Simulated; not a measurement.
Reaction (ligand exchange at a B–O bond): `OBF` + `FCS` → `FBSCF` + H₂O

Computed with an electronic-structure code on PBE0-D4/def2-TZVP structures; ΔE is electronic, products minus reactants. CCSD(T)/CBS is the MP2 limit (def2-TZVPP, def2-QZVPP) plus CCSD(T) − MP2 in def2-TZVPP, frozen cores. This one scheme is used for every species. Functionals use def2-TZVPP. One conformer a species, not always the lowest.

```
species  B97M-V energy (Eh)
  `OBF`          -201.26750
  `FCS`          -537.86791
`FBSCF`          -662.67098
    H₂O           -76.43622
```

(1) Work out ΔE.

(2) What do rigid-rotor, harmonic-oscillator terms from PBE0-D4/def2-TZVP frequencies (298.15 K, 1 bar) make of the CCSD(T)/CBS value? (Estimate.)

Largest T1 diagnostic among the species: 0.013.

Results:

(1) ΔE = (-662.67098) + (-76.43622) − (-201.26750) − (-537.86791) = 0.02821 Eh = +17.7 kcal/mol. CCSD(T)/CBS gives +16.8 kcal/mol.

(2) The program gave: ΔZPE = -0.3 kcal/mol, ΔH = +17.4 kcal/mol, ΔS = -10 J/(mol·K), ΔG = +18.1 kcal/mol.

In def2-TZVPP, CCSD(T) changes the Hartree–Fock value by −4.3 kcal/mol (the triples alone add −0.8 kcal/mol) and MP2 changes it by −5.0 kcal/mol. Leaving LDA and LC-ωPBE aside and taking each functional with its dispersion term where it has one, the values, not all of them listed here, spread over 4.6 kcal/mol, from revPBE-D4 to CAM-B3LYP-D4. LDA lies +0.8 kcal/mol from PBE without D4. At CCSD(T), def2-SVP lies +5.3 kcal/mol from the extrapolated value and def2-TZVPP +1.0 kcal/mol.

Wall-clock times of runs on species here (3 to 8 atoms): CCSD(T)/def2-SVP single point (4 runs), 0.15 to 4.9 s each; CAM-B3LYP-D4/def2-TZVPP single point (4 runs), 0.25 to 5.5 s each; CCSD(T)/def2-TZVPP single point (4 runs), 0.3 s to 2.3 min each; CCSD(T)/def2-QZVPP single point (2 runs), 1.4 to 80 s each. They ran on 2 threads of Arm Neoverse V1 (where recorded). Some hosts were shared, and the program was a development build.
